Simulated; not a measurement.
Consider the redistribution: `CB[TeH]` + `[CH3][Zn][CH2]C=O` → `O=CB[TeH]` + `C[CH2][Zn][CH3]`.

Program: an electronic-structure code. Geometries: PBE0-D4/def2-TZVP. ΔE: electronic, gas phase. CBS: MP2 limit from def2 TZ/QZ plus the TZ coupled-cluster correction, frozen cores. DFT in def2-TZVPP. def2 core potentials past Kr. For Te outer-core shells are correlated without core-valence functions, which leaves a few kJ/mol of doubt a bond. Scalar relativity is left out up to krypton. Each species was taken in one conformer, which may not be the lowest.

Task: Is it downhill or uphill in electronic energy at CCSD(T)/CBS, and by how much? (Estimate.)

Result: the program gave: Uphill: ΔE = +19.7 kcal/mol.

Task: What do these levels give: r2SCAN-D4, PBE0-D4, ωB97M-V, B2PLYP, PBE, r2SCAN, PBE0, CCSD(T)/def2-TZVPP, HF/def2-QZVPP, MP2/def2-QZVPP, HF/CBS(def2), CCSD/CBS(def2)? (Best estimate.)

Result: The calculation gave: r2SCAN-D4 21.5, PBE0-D4 21.1, ωB97M-V 20.7, B2PLYP 20.2, PBE 20.0, r2SCAN 21.5, PBE0 21.1, CCSD(T)/def2-TZVPP 19.6, HF/def2-QZVPP 22.1, MP2/def2-QZVPP 20.7, HF/CBS(def2) 22.1, CCSD/CBS(def2) 19.8 kcal/mol.

Largest T1 diagnostic among the species: 0.017.

In def2-TZVPP, CCSD(T) changes the Hartree–Fock value by −2.4 kcal/mol (the triples alone add −0.2 kcal/mol) and MP2 changes it by −1.4 kcal/mol. From PBE to PBE0 (25 % exact exchange), in def2-TZVPP and without D4, ΔE moves by +1.1 kcal/mol.

Wall times of runs on species here (7 to 12 atoms): PBE0-D4/def2-TZVPP single point (4 runs), 1.7 to 11 s each on 2 threads, plus one NVIDIA H100 GPU for one of the runs; CCSD(T)/def2-TZVPP single point (2 runs), 32 s to 3.2 min each on 2 threads. They ran on various AMD EPYC, Arm Neoverse and Intel Xeon processors. The hosts and some GPUs were shared with other jobs. The program was a development build.
